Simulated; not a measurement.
A geometry optimisation was started from the structure below. AsH4, start shape: square planar.

```xyz
5

As     0.0000     0.0000     0.0000
H      1.5897     0.0000     0.0000
H      0.0000     1.5897     0.0000
H     -1.5897     0.0000     0.0000
H      0.0000    -1.5897     0.0000
```
Charge 0, spin multiplicity 2.

**Question.** Does this structure survive relaxation with frozen-core CCSD(T)/def2-TZVP, unrestricted, and what comes out?

**Answer.** After 3 energy evaluations the energy has fallen by 0.31 kcal/mol and the intended bonds are there, in a shape that is square planar. The end point (D4h): first-order saddle, 1818i cm⁻¹. The lowest imaginary mode moves mainly H2, H3, H4, H5. The symmetry of the start probably held the run here.
Displaced along the imaginary mode, the structure relaxes by a further 19.9 kcal/mol and now the bonds are those of the previous point, in a shape that is four-coordinate with largest angles of 146° and 146° (now against before: sorted bond angles differing by up to 34°). The end point (D2d): first-order saddle, 1300i cm⁻¹. The lowest imaginary mode moves mainly H2, H3, H4, H5.
Displaced along the imaginary mode, the structure relaxes by a further 20.0 kcal/mol and now the bonds are those of the previous point, in a shape that is four-coordinate with largest angles of 173° and 97° (now against before: As–H 1.51/1.65 against 1.53 Å; sorted bond angles differing by up to 49°). The end point (C2v): minimum.

Final geometry:
```xyz
5

As     0.0000     0.0000    -0.1680
H      1.6473     0.0000    -0.2656
H      0.0000     1.1284     0.8341
H     -1.6473     0.0000    -0.2656
H      0.0000    -1.1284     0.8341
```

At the end point <S²> of the reference = 0.80. Bonds are judged by distance (1.2 times the sum of covalent radii, 1.32 for bridging hydrogen, 1.5 where pieces are held stiffly; atoms across a flat four-ring of two O, N, S or halogen bridges, and doubly bridged s-block atoms, are not joined).
